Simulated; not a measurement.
Values are calculated unless marked as measured or tabulated.
Neutral neptunium, 93 electrons, occupied as [Rn] 5f4 6d1 7s2.

Code: a radial shooting solver on a logarithmic mesh with Libxc functionals. Model: Dirac Kohn-Sham, PBE, spin-unpolarised, spherical densities, point nucleus; open shells are shared between the two j in proportion to 2j + 1.

Energy parts (eV):
part                       energy
total                  -785848.94
kinetic                 970468.67
electron-nucleus      -2035499.20
Hartree                 292471.02
exchange-correlation    -13289.43

Orbitals (lengths in bohr, moments of r in powers of bohr; r(max) is where P^2 peaks; r(90%) holds 90 % of the orbital's charge):
orbital     occ.  eigenvalue (eV)      <r>  r(90%)    r(max)
1s1/2          2        -118939.1  0.01342  0.0249  0.007950
2s1/2          2        -22303.88  0.05555  0.0880   0.04771
2p1/2          2        -21507.37  0.04493  0.0762   0.03396
2p3/2          4        -17465.22  0.05531  0.0899   0.04303
3s1/2          2        -5650.628   0.1447   0.214    0.1348
3p1/2          2        -5290.041   0.1359   0.206    0.1247
3p3/2          4        -4355.937   0.1546   0.232    0.1427
3d3/2          4        -3790.234   0.1332   0.207    0.1097
3d5/2          6        -3601.998   0.1387   0.214    0.1144
4s1/2          2        -1449.989   0.3143   0.450    0.2998
4p1/2          2        -1287.270   0.3126   0.453    0.2957
4p3/2          4        -1042.408   0.3493   0.505    0.3305
4d3/2          4        -784.8756   0.3456   0.512    0.3181
4d5/2          6        -740.0264   0.3566   0.527    0.3281
4f5/2          6        -401.4492   0.3448   0.534    0.2784
4f7/2          8        -389.6519   0.3502   0.542    0.2827
5s1/2          2        -324.4147   0.6533   0.922    0.6215
5p1/2          2        -260.8332   0.6790   0.966    0.6391
5p3/2          4        -202.1271   0.7581    1.08    0.7110
5d3/2          4        -109.3411   0.8465    1.23    0.7664
5d5/2          6        -100.6086   0.8744    1.27    0.7898
5f5/2    1.71429          -4.6894    1.392    2.27     1.010
5f7/2    2.28571          -3.7260    1.443    2.37     1.030
6s1/2          2         -49.6834    1.439    2.04     1.320
6p1/2          2         -31.2246    1.610    2.32     1.439
6p3/2          4         -21.6405    1.854    2.69     1.635
6d3/2        0.4          -2.5902    3.118    4.96     2.290
6d5/2        0.6          -2.0750    3.359    5.39     2.426
7s1/2          2          -4.3130    4.002    5.87     3.423

The highest occupied level is 6d5/2 at -2.075 eV. The density falls to 0.001 e/bohr^3 at r = 5.33 bohr. Summed over all electrons, <r^2> = 103.2 bohr^2, which gives a Langevin (diamagnetic) susceptibility term of -81.7 x 10^-6 cm^3/mol.

The run behind this took 0.32 s on one thread (processor not recorded).
